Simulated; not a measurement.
Consider the formal exchange of groups at a C–Si bond: `N[Si](N)(F)CF` + `S=C[SiH2]S` → `FCC(=S)[SiH2]S` + `N[SiH](N)F`.

Program: an electronic-structure code. Geometries: PBE0-D4/def2-TZVP. ΔE: electronic, gas phase. CBS: MP2 limit from def2 TZ/QZ plus the TZ coupled-cluster correction, frozen cores. DFT in def2-TZVPP. B3LYP here is the variant with VWN-RPA as its local correlation; programs differ in this. One conformer a species, not always the lowest.

```tsv
level	ΔE (kJ/mol)	difference from CCSD(T)/CBS
PBE-D4	-7.8	-7.8
ωB97X-V	0.1	0.1
ωB97M-V	1.3	1.3
B2PLYP	1.1	1.1
PBE	-5.8	-5.8
r2SCAN	-6.5	-6.5
PBE0	-3.4	-3.4
B3LYP	4.7	4.7
HF/def2-TZVPP	14.3	14.3
MP2/def2-TZVPP	-5.8	-5.8
SCS-MP2/def2-TZVPP	0.2	0.2
CCSD/def2-TZVPP	4.6	4.6
CCSD(T)/def2-TZVPP	0.1	0.1
MP2/def2-QZVPP	-5.8	-5.8
SCS-MP2/def2-QZVPP	0.5	0.5
MP2/CBS(def2)	-6.0	-6.0
CCSD(T)/CBS	0.0	0
```

Largest T1 diagnostic among the species: 0.015.

In def2-TZVPP, CCSD(T) changes the Hartree–Fock value by −14.2 kJ/mol (the triples alone add −4.4 kJ/mol) and MP2 changes it by −20.1 kJ/mol. The D4 term adds −3.7 kJ/mol with B3LYP and −1.7 kJ/mol with PBE0; it sums over pairs of atoms, weighted by their polarisabilities, and B3LYP, whose exchange is more repulsive, gets the larger term.

CCSD(T)/CBS has its own doubt, a few kJ/mol and more with outer-core shells, so smaller differences from it don't rank the levels.

Wall-clock times of runs on species here (8 to 12 atoms): PBE-D4/def2-TZVPP single point (4 runs), 2.7 to 11 s each; CCSD(T)/def2-TZVPP single point (4 runs), 65 s to 8.4 min each. They ran on 2 to 4 threads of various Arm Neoverse and Intel Xeon processors (where recorded). Some hosts were shared with other jobs. The program was a development build.
